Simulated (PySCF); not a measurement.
Geometry:
```json
{"atom": "Zr1", "x (Å)": "-1.286", "y (Å)": "-1.284", "z (Å)": "0.011"}
{"atom": "Cl2", "x (Å)": "-0.908", "y (Å)": "-0.899", "z (Å)": "2.380"}
{"atom": "Cl3", "x (Å)": "-0.914", "y (Å)": "-0.920", "z (Å)": "-2.361"}
{"atom": "N4", "x (Å)": "1.082", "y (Å)": "-0.890", "z (Å)": "0.006"}
{"atom": "C5", "x (Å)": "1.442", "y (Å)": "0.487", "z (Å)": "-0.349"}
{"atom": "C6", "x (Å)": "0.491", "y (Å)": "1.446", "z (Å)": "0.338"}
{"atom": "N7", "x (Å)": "-0.889", "y (Å)": "1.083", "z (Å)": "0.001"}
{"atom": "H8", "x (Å)": "1.385", "y (Å)": "-1.115", "z (Å)": "0.956"}
{"atom": "H9", "x (Å)": "1.525", "y (Å)": "-1.559", "z (Å)": "-0.623"}
{"atom": "H10", "x (Å)": "2.485", "y (Å)": "0.729", "z (Å)": "-0.083"}
{"atom": "H11", "x (Å)": "1.344", "y (Å)": "0.580", "z (Å)": "-1.442"}
{"atom": "H12", "x (Å)": "0.596", "y (Å)": "1.361", "z (Å)": "1.430"}
{"atom": "H13", "x (Å)": "0.731", "y (Å)": "2.485", "z (Å)": "0.057"}
{"atom": "H14", "x (Å)": "-1.130", "y (Å)": "1.382", "z (Å)": "-0.946"}
{"atom": "H15", "x (Å)": "-1.553", "y (Å)": "1.521", "z (Å)": "0.640"}
{"atom": "Cl16", "x (Å)": "-3.606", "y (Å)": "-0.796", "z (Å)": "0.016"}
{"atom": "Cl17", "x (Å)": "-0.823", "y (Å)": "-3.609", "z (Å)": "0.030"}
```

Isolated molecule, scalar relativity only through the core potential, one computed conformer, one averaged value for each set of equivalent atoms. Shielding tensors at PBE0/pcSseg-1 (def2-TZVP on Zr) (GIAO); PBE0-D3(BJ)/def2-SVP geometry; PySCF 2.14.

Shifts are taken against calculated references (same method and geometry level): TMS for 13C and 1H; 35Cl against HCl; NH3 for 15N.

```csv
atoms,nucleus,count,δ (ppm)
H10/H11/H12/H13,1H,4,3.11
Cl2/Cl3,35Cl,2,378
C5/C6,13C,2,?
H8/H9/H14/H15,1H,4,2.51
N4/N7,15N,2,61.8
Cl16/Cl17,35Cl,2,?
```

Estimate the values marked ?.

Answers


- C5/C6: 44.1 ppm, carbon bonded to C, N, 2 H
- Cl16/Cl17: 512 ppm, chlorine bonded to Zr

Zr is described by an effective core potential, so it has no shielding of its own here; spin–orbit effects on the atoms bonded to it, which can be large, are absent, and the values of these neighbours are rough. The OH or NH signal is concentration- and solvent-dependent in practice; the value given is the gas-phase one. Shifts are as computed, not scaled to solution data. Of 1309 compounds with measured shifts, 239 miss one by over three times the rms of a fit or turn the order of signals round; such compounds aren't used in these exercises. Experimental scales use liquid or dissolved standards, which lie at an offset from isolated NH3 (liquid NH3: subtract about 20 ppm).

Time and hardware: a run of the PBE0/pcSseg-1 Zr:def2-TZVP NMR shielding calculation behind this (17 atoms in its input) took 84 s of wall time on one thread of Arm Neoverse V2, with a peak memory of 1.5 GiB. The host was shared with other jobs.
